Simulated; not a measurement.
Values are calculated unless marked as measured or tabulated.
Species: Cf. Configuration: [Rn] 5f10 7s1 6d1 (not the ground configuration).

Level of theory: scalar-relativistic Kohn-Sham, BLYP, spin-polarised, spherical densities, finite nucleus; open shells are filled with parallel spins first (spin-orbit coupling, left out, can overturn this in heavy ions); Fermi nuclear charge, rms radius 5.84 fm (estimated from 0.836 A^(1/3) + 0.57 fm) (a radial shooting solver on a logarithmic mesh with Libxc functionals).

Energy parts (hartree):
total: -32914.2802
kinetic: 39787.0177
electron-nucleus: -84315.2941
Hartree: 12145.2806
exchange-correlation: -531.2844

Orbitals (lengths in bohr, moments of r in powers of bohr; r(max) is where P^2 peaks):
| orbital | occ. | eigenvalue (hartree) | r(max) | <1/r> |
|---|---|---|---|---|
| 1s up | 1 | -4979.390 | 0.007212 | 138.0 |
| 1s down | 1 | -4979.390 | 0.007212 | 138.0 |
| 2s up | 1 | -954.3508 | 0.04370 | 32.58 |
| 2s down | 1 | -954.3498 | 0.04370 | 32.58 |
| 2p up | 3 | -774.2961 | 0.03806 | 26.21 |
| 2p down | 3 | -774.2951 | 0.03806 | 26.21 |
| 3s up | 1 | -245.7425 | 0.1242 | 11.93 |
| 3s down | 1 | -245.7237 | 0.1242 | 11.94 |
| 3p up | 3 | -196.4801 | 0.1286 | 10.17 |
| 3p down | 3 | -196.4603 | 0.1286 | 10.17 |
| 3d up | 5 | -157.7438 | 0.1055 | 9.355 |
| 3d down | 5 | -157.7281 | 0.1055 | 9.356 |
| 4s up | 1 | -64.81487 | 0.2757 | 5.229 |
| 4s down | 1 | -64.80255 | 0.2757 | 5.229 |
| 4p up | 3 | -48.76019 | 0.2978 | 4.520 |
| 4p down | 3 | -48.74990 | 0.2978 | 4.520 |
| 4d up | 5 | -34.01595 | 0.3003 | 4.080 |
| 4d down | 5 | -34.00445 | 0.3003 | 4.080 |
| 4f up | 7 | -18.91653 | 0.2576 | 3.741 |
| 4f down | 7 | -18.89841 | 0.2577 | 3.742 |
| 5s up | 1 | -14.75465 | 0.5637 | 2.407 |
| 5s down | 1 | -14.69695 | 0.5632 | 2.411 |
| 5p up | 3 | -9.64596 | 0.6298 | 2.053 |
| 5p down | 3 | -9.57236 | 0.6291 | 2.058 |
| 5d up | 5 | -4.66061 | 0.7041 | 1.720 |
| 5d down | 5 | -4.57478 | 0.7029 | 1.724 |
| 6s up | 1 | -2.07123 | 1.185 | 1.020 |
| 6s down | 1 | -1.99302 | 1.188 | 1.014 |
| 6p up | 3 | -0.89163 | 1.442 | 0.7799 |
| 6p down | 3 | -0.83113 | 1.450 | 0.7717 |
| 5f up | 7 | -0.16262 | 0.8712 | 1.136 |
| 7s up | 1 | -0.15399 | 3.267 | 0.3190 |
| 7s down | 0 | -0.12138 | 3.313 | 0.3106 |
| 5f down | 3 | -0.07956 | 0.8709 | 1.120 |
| 6d up | 1 | -0.03415 | 2.464 | 0.3462 |

The highest occupied level is 6d up at -0.929 eV. The configuration is held as typed, so some empty levels lie below it. Spin moment in Bohr magnetons: 6. Summed over all electrons, <r^2> = 93.71 bohr^2, which gives a Langevin (diamagnetic) susceptibility term of -74.2 x 10^-6 cm^3/mol. The spin density at the nucleus is 198.5 e/bohr^3 (1s 0.6, 2s -2.3, 3s -16.0, 4s 15.4, 5s -56.8, 6s 40.1, 7s 217.4). The electron density at the nucleus is 1.15e+07 e/bohr^3 (large components only).

The calculation behind this took 0.54 s of wall time on one thread (processor not recorded).
